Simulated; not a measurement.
Consider the cleavage of the B–Si bond: `BB(C)[SiH2]F` + H–F → `BB(C)F` + `F[SiH3]`.

Calculated with an electronic-structure code (gas phase, PBE0-D4/def2-TZVP geometries, no zero-point term in ΔE). CBS: MP2 limit from def2 TZ/QZ plus the TZ coupled-cluster correction, frozen cores. This one scheme is used for every species. DFT in def2-TZVPP. B3LYP here is the variant with VWN-RPA as its local correlation; programs differ in this. Each species was taken in one conformer, which may not be the lowest.

| level | ΔE (kJ/mol) | difference from CCSD(T)/CBS |
| --- | --- | --- |
| B3LYP-D4 | -141.3 | -2.2 |
| ωB97X-V | -145.9 | -6.8 |
| ωB97M-V | -145.5 | -6.4 |
| PBE0 | -132.7 | 6.4 |
| MP2/def2-TZVPP | -146.2 | -7.1 |
| SCS-MP2/def2-TZVPP | -154.7 | -15.6 |
| SCS-MP2/def2-QZVPP | -152.0 | -12.9 |
| HF/CBS(def2) | -181.6 | -42.5 |
| MP2/CBS(def2) | -140.9 | -1.8 |
| CCSD/CBS(def2) | -143.5 | -4.4 |
| CCSD(T)/CBS | -139.1 | 0 |

Largest T1 diagnostic among the species: 0.013.

The D4 term adds +10.2 kJ/mol with B3LYP and +5.7 kJ/mol with PBE0; it sums over pairs of atoms, weighted by their polarisabilities, and B3LYP, whose exchange is more repulsive, gets the larger term. From PBE to PBE0 (25 % exact exchange), in def2-TZVPP and without D4, ΔE moves by −7.2 kJ/mol. In def2-TZVPP, CCSD(T) changes the Hartree–Fock value by +36.4 kJ/mol (the triples alone add +4.4 kJ/mol) and MP2 changes it by +34.6 kJ/mol.

CCSD(T)/CBS has its own doubt, a few kJ/mol and more with outer-core shells, so smaller differences from it don't rank the levels.

Wall-clock times of runs on species here (2 to 12 atoms): PBE0-D4/def2-TZVPP single point (4 runs), 0.15 to 2.7 s each; CCSD(T)/def2-TZVPP single point (4 runs), 0.25 s to 2.3 min each. They ran on 2 to 4 threads of AMD EPYC 7B13 or Arm Neoverse V1 (where recorded). Some hosts were shared with other jobs. The program was a development build.
